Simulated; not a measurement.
Values are calculated unless marked as measured or tabulated.
Q: The mean radii <r> (bohr) of the occupied orbitals of an atom or ion are listed with their occupations. Level of theory: Dirac Kohn-Sham, PBE, spin-unpolarised, spherical densities, finite nucleus; Fermi nuclear charge, rms radius of each element as measured or else 0.836 A^(1/3) + 0.57 fm (a radial shooting solver on a logarithmic mesh with Libxc functionals).

orbital      occ.       <r>
1s1/2           2  0.009488
2s1/2           2   0.03887
2p1/2           2   0.02992
2p3/2           4   0.04369
3s1/2           2    0.1034
3p1/2           2   0.09524
3p3/2           4    0.1198
3d3/2           4    0.1020
3d5/2           6    0.1085
4s1/2           2    0.2219
4p1/2           2    0.2170
4p3/2           4    0.2615
4d3/2           4    0.2527
4d5/2           6    0.2643
4f5/2           6    0.2434
4f7/2           8    0.2488
5s1/2           2    0.4379
5p1/2           2    0.4437
5p3/2           4    0.5302
5d3/2           4    0.5584
5d5/2           6    0.5836
6s1/2           2    0.8862
6p1/2           2    0.9401
5f5/2           6    0.6667
5f7/2           8    0.6824
6p3/2           4     1.167
6d3/2           4     1.487
7s1/2           2     2.177
6d5/2           6     1.601
7p1/2    0.666667     2.703
7p3/2     1.33333     4.005

Name the element and its charge. Open shells, if any, are shared by 2j + 1.

A: Z = 114, flerovium, charge 0: Fl in [Rn] 5f14 6d10 7s2 7p2. The 1s radius gives Z: for a bare nucleus <r> = (2 gamma + 1)/(2Z) with gamma = sqrt(1 - (Z/c)^2), 0.009254 bohr for Z = 114, and screening makes it slightly larger (0.009488 here). The occupations add up to 114, and the charge is Z minus that.

Time and hardware: the calculation behind this took 0.23 s (wall time) on one thread (processor not recorded).
